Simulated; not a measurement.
The gallium ion Ga4+, configuration [Ne] 3s1.75 3p6 3d9 4s0.25 (fractional occupations, a model configuration).

Method: Dirac Kohn-Sham, PBE, spin-unpolarised, spherical densities, finite nucleus; open shells fill j = l - 1/2 first; Fermi nuclear charge, rms radius 3.9973 fm; computed with a radial shooting solver on a logarithmic mesh with Libxc functionals.

Energy parts (Ry):
part                       energy
total                 -3876.19981
kinetic                3953.38614
electron-nucleus      -9232.85044
Hartree                1550.72124
exchange-correlation   -147.45675

Orbitals (lengths in bohr, moments of r in powers of bohr; r(max) is where P^2 peaks):
orbital  occ.  eigenvalue (Ry)   r(max)
1s1/2       2        -756.3620  0.03178
2s1/2       2        -97.38230   0.1825
2p1/2       2        -86.74214   0.1445
2p3/2       4        -84.70880   0.1474
3s1/2    1.75        -15.35113   0.5628
3p1/2       2        -11.89271   0.5587
3p3/2       4        -11.61857   0.5668
3d3/2       4         -5.77901   0.5220
3d5/2       5         -5.74098   0.5246
4s1/2    0.25         -3.81012    1.609

The highest occupied level is 4s1/2 at -51.839 eV. The density falls to 0.001 e/bohr^3 at r = 2.60 bohr. Summed over all electrons, <r^2> = 11.38 bohr^2, which gives a Langevin (diamagnetic) susceptibility term of -9.01 x 10^-6 cm^3/mol.

Cost: the run behind this took 0.12 s of wall time on one thread (processor not recorded).
